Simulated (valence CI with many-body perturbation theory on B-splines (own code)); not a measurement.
At⁵³⁺: electric-dipole lines

Calculated by valence CI with perturbative core correlation (CI+MBPT): four valence electrons over a frozen Dirac-Fock core [Ar] 3d10, radial functions for each j: 11 s, 11 p, 9 d, 7 f, 5 g, 2 h, 1 i, with the one-electron correlation potential Σ1 (screened to all orders), the two-electron term Σ2, the three-electron term Σ3, Breit, model QED; selected single and double excitations, second order for the rest (own B-spline code, finite nucleus).

The last digits are not significant, and no measured levels were compared; by estimate large intervals hold to a few tenths of a per cent, small ones and those within an open d or f shell to about a per cent.

Lines 51 to 100 of 259 in falling wavelength, among levels below 811.60 eV, chosen from the strongest by gf and those to the six lowest levels. Wavelengths and rates use the calculated energies. Electric multipoles are in the length gauge, E1 and E2 with the static RPA response of the core. Weak lines are less certain than strong ones. Lines between different terms over intervals too small for the method are left out, as are lines whose strength nearly cancels. The highest levels of a list are the least certain.

Levels are named by their leading jj configuration (3d3/2^4 stands for four electrons in 3d with j = 3/2), which in mixed levels can hold well under half, so a name can repeat and another be missing. Letters in brackets count levels of one name in rising energy.

```csv
λ vac (nm),Upper,Lower,A (s⁻¹),S (a.u.) with core polarisation,S without
8.738,(4s 4p1/2 4p3/2 4d3/2) J=1 [d],(4s^2 4p3/2 4d3/2) J=2,2.43e+10,2.40e-02,2.53e-02
8.704,(4s 4p1/2 4p3/2 4d5/2) J=3 [c],(4s^2 4p3/2 4d5/2) J=4,3.57e+10,8.14e-02,8.60e-02
8.671,(4s 4p1/2 4p3/2^2) J=1 [b],(4s^2 4p3/2^2) J=2,2.65e+10,2.56e-02,2.70e-02
8.645,(4p1/2^2 4p3/2^2) J=2,(4s 4p1/2 4p3/2^2) J=3,7.86e+10,1.25e-01,1.33e-01
8.626,(4s 4p1/2^2 4p3/2) J=1,(4s^2 4p1/2 4p3/2) J=1,1.64e+10,1.56e-02,1.64e-02
8.607,(4s 4p1/2 4p3/2 4d5/2) J=4 [c],(4s^2 4p3/2 4d5/2) J=4,1.70e+10,4.81e-02,5.08e-02
8.544,(4s 4p1/2 4p3/2 4d3/2) J=2 [d],(4s^2 4p3/2 4d3/2) J=3,4.36e+10,6.71e-02,7.09e-02
8.043,(4p1/2^2 4p3/2^2) J=2,(4s 4p1/2 4p3/2^2) J=2 [a],2.35e+10,3.02e-02,3.19e-02
7.044,(4s 4p1/2^2 4d3/2) J=1,(4s 4p1/2^2 4p3/2) J=1,3.51e+10,1.82e-02,1.91e-02
6.986,(4s 4p1/2 4p3/2 4d3/2) J=2 [a],(4s 4p1/2 4p3/2^2) J=3,2.51e+10,2.11e-02,2.22e-02
6.960,(4s 4p1/2^2 4d5/2) J=3,(4s^2 4p1/2 4d3/2) J=2,3.59e+07,4.18e-05,4.37e-05
6.863,(4s 4p1/2^2 4d3/2) J=2,(4s 4p1/2^2 4p3/2) J=1,3.40e+09,2.71e-03,2.87e-03
6.850,(4s 4p1/2 4p3/2 4d3/2) J=3 [a],(4s 4p1/2 4p3/2^2) J=3,1.32e+10,1.46e-02,1.54e-02
6.833,(4s 4p1/2 4p3/2 4d3/2) J=2 [b],(4s 4p1/2 4p3/2^2) J=2 [b],2.64e+10,2.08e-02,2.19e-02
6.625,(4s^2 4p1/2 4d3/2) J=2,(4s^2 4p1/2 4p3/2) J=2,2.66e+10,1.91e-02,2.00e-02
6.601,(4s 4p1/2^2 4d5/2) J=2,(4s^2 4p1/2 4d3/2) J=2,1.93e+09,1.37e-03,1.44e-03
6.445,(4s^2 4p1/2 4d3/2) J=2,(4s^2 4p1/2 4p3/2) J=1,1.97e+09,1.30e-03,1.37e-03
6.397,(4s 4p1/2^2 4d3/2) J=1,(4s 4p1/2^2 4p3/2) J=2,1.07e+10,4.16e-03,4.37e-03
6.247,(4s 4p1/2^2 4d3/2) J=2,(4s 4p1/2^2 4p3/2) J=2,4.26e+10,2.56e-02,2.69e-02
5.899,(4s^2 4p1/2 4d3/2) J=1,(4s^2 4p1/2 4p3/2) J=2,2.85e+07,8.66e-06,1.02e-05
5.786,(4s 4p1/2^2 4f5/2) J=3,(4s 4p1/2^2 4d5/2) J=3,2.03e+10,1.36e-02,1.42e-02
5.756,(4s^2 4p1/2 4d3/2) J=1,(4s^2 4p1/2 4p3/2) J=1,2.05e+10,5.80e-03,6.07e-03
5.594,(4s 4p1/2^2 4f7/2) J=3,(4s 4p1/2^2 4d5/2) J=2,2.43e+11,1.47e-01,1.53e-01
5.550,(4s 4p1/2 4p3/2 4d5/2) J=1 [a],(4s 4p1/2 4p3/2^2) J=1 [b],6.71e+10,1.70e-02,1.78e-02
5.524,(4s^2 4p1/2 4f7/2) J=3,(4s^2 4p1/2 4d5/2) J=3,2.40e+10,1.40e-02,1.47e-02
5.518,(4s^2 4p1/2 4f7/2) J=4,(4s^2 4p1/2 4d5/2) J=3,2.38e+11,1.78e-01,1.85e-01
5.497,(4s^2 4p1/2 4f7/2) J=3,(4s^2 4p1/2 4d5/2) J=2,2.88e+11,1.65e-01,1.72e-01
5.449,(4s 4p1/2^2 4f7/2) J=4,(4s 4p1/2^2 4d5/2) J=3,2.43e+11,1.75e-01,1.82e-01
5.436,(4s 4p1/2 4p3/2 4d5/2) J=2 [b],(4s 4p1/2 4p3/2^2) J=2 [b],1.32e+11,5.22e-02,5.47e-02
5.389,(4s 4p1/2 4p3/2 4d5/2) J=2 [b],(4s 4p1/2 4p3/2^2) J=1 [a],4.33e+10,1.67e-02,1.75e-02
5.360,(4s 4p1/2^2 4f7/2) J=3,(4s 4p1/2^2 4d5/2) J=3,2.54e+10,1.35e-02,1.42e-02
5.279,(4s 4p1/2 4p3/2 4d5/2) J=1 [b],(4s 4p1/2 4p3/2^2) J=1 [b],8.91e+10,1.94e-02,2.03e-02
5.246,(4s 4p1/2 4p3/2 4d5/2) J=1 [a],(4s 4p1/2 4p3/2^2) J=0,1.32e+11,2.82e-02,2.96e-02
5.244,(4s 4p1/2^2 4d5/2) J=2,(4s 4p1/2^2 4p3/2) J=1,3.54e+11,1.26e-01,1.32e-01
5.239,(4s 4p1/2 4p3/2 4d5/2) J=1 [b],(4s 4p1/2 4p3/2^2) J=2 [b],7.97e+10,1.70e-02,1.78e-02
5.218,(4s 4p1/2 4p3/2 4d5/2) J=3 [a],(4s 4p1/2 4p3/2^2) J=3,1.05e+11,5.17e-02,5.42e-02
5.196,(4s^2 4p3/2 4d5/2) J=2,(4s^2 4p3/2^2) J=2,3.11e+11,1.08e-01,1.13e-01
5.146,(4s^2 4p1/2 4d5/2) J=2,(4s^2 4p1/2 4p3/2) J=2,7.20e+10,2.42e-02,2.54e-02
5.136,(4s 4p1/2 4p3/2 4d5/2) J=2 [a],(4s 4p1/2 4p3/2^2) J=2 [a],3.31e+11,1.11e-01,1.16e-01
5.122,(4s^2 4p1/2 4d5/2) J=3,(4s^2 4p1/2 4p3/2) J=2,4.30e+11,2.00e-01,2.09e-01
5.121,(4s 4p1/2 4p3/2 4d5/2) J=1 [c],(4s 4p1/2 4p3/2^2) J=1 [b],7.35e+10,1.46e-02,1.53e-02
5.101,(4s 4p1/2 4p3/2 4d5/2) J=0,(4s 4p1/2 4p3/2^2) J=1 [b],5.72e+11,3.75e-02,3.94e-02
5.099,(4s 4p1/2 4p3/2 4d5/2) J=3 [b],(4s 4p1/2 4p3/2^2) J=3,2.54e+11,1.16e-01,1.22e-01
5.090,(4s 4p1/2 4p3/2 4d5/2) J=2 [c],(4s 4p1/2 4p3/2^2) J=1 [b],8.16e+10,2.65e-02,2.78e-02
5.069,(4s 4p1/2^2 4d5/2) J=3,(4s 4p1/2^2 4p3/2) J=2,4.37e+11,1.97e-01,2.06e-01
5.053,(4s 4p1/2 4p3/2 4d5/2) J=2 [c],(4s 4p1/2 4p3/2^2) J=2 [b],1.12e+11,3.58e-02,3.76e-02
5.043,(4s 4p1/2 4p3/2 4d5/2) J=4 [b],(4s 4p1/2 4p3/2^2) J=3,3.20e+11,1.82e-01,1.91e-01
5.042,(4s 4p1/2 4p3/2 4d5/2) J=1 [c],(4s 4p1/2 4p3/2^2) J=1 [a],5.68e+11,1.08e-01,1.13e-01
5.037,(4s^2 4p1/2 4d5/2) J=2,(4s^2 4p1/2 4p3/2) J=1,5.19e+11,1.64e-01,1.72e-01
5.037,(4s 4p1/2 4p3/2 4d5/2) J=2 [b],(4s 4p1/2 4p3/2^2) J=3,1.37e+11,4.30e-02,4.52e-02
```

Run time: the calculation behind this took 5.5 min of wall time on one thread of Intel Xeon Platinum 8259CL (Skylake/Cascade Lake). The host was shared with other jobs, which can slow a run.
